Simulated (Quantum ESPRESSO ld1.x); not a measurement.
All-electron atom: Th50+ in [Kr] 4d2 5p2 (not the ground configuration).

All-electron calculation, Dirac Kohn-Sham, exchange-only PBE, spin-unpolarised, spherical densities, point nucleus; open shells fill j = l - 1/2 first. Program: ld1.x of Quantum ESPRESSO 7.5.

Energy parts (eV):
| part | energy |
|---|---|
| total | -671487 |
| kinetic | 825873 |
| electron-nucleus | -1621844 |
| Hartree | 134002 |
| exchange | -9518 |

Orbitals (lengths in bohr, moments of r in powers of bohr):
orbital  occ.  eigenvalue (eV)      <r^2>  <1/r>
1s1/2       2          -112423  0.0002780  118.3
2s1/2       2         -22950.7   0.004107  29.77
2p1/2       2         -22207.6   0.002845  29.65
2p3/2       4         -18770.4   0.004009  22.23
3s1/2       2         -7618.41    0.02599  10.99
3p1/2       2         -7291.04    0.02336  10.88
3p3/2       4         -6481.15    0.02909  8.924
3d3/2       4         -5974.65    0.02177  8.805
3d5/2       6         -5807.05    0.02327  8.403
4s1/2       2         -3500.15     0.1041  5.192
4p1/2       2         -3355.10     0.1017  5.107
4p3/2       4         -3090.27     0.1194  4.434
4d3/2       2         -2869.17     0.1111  4.314
4d5/2       0         -2814.43     0.1159  4.175
5p1/2       2         -1920.30     0.3073  2.899
5p3/2       0         -1806.12     0.3477  2.604

The highest occupied level is 5p1/2 at -1920.3 eV. The configuration is held as typed, so some empty levels lie below it. The density falls to 0.001 e/bohr^3 at r = 1.12 bohr. Summed over all electrons, <r^2> = 2.198 bohr^2, which gives a Langevin (diamagnetic) susceptibility term of -1.74 x 10^-6 cm^3/mol.

The calculation behind this took 0.73 s of wall time on one thread (processor not recorded).
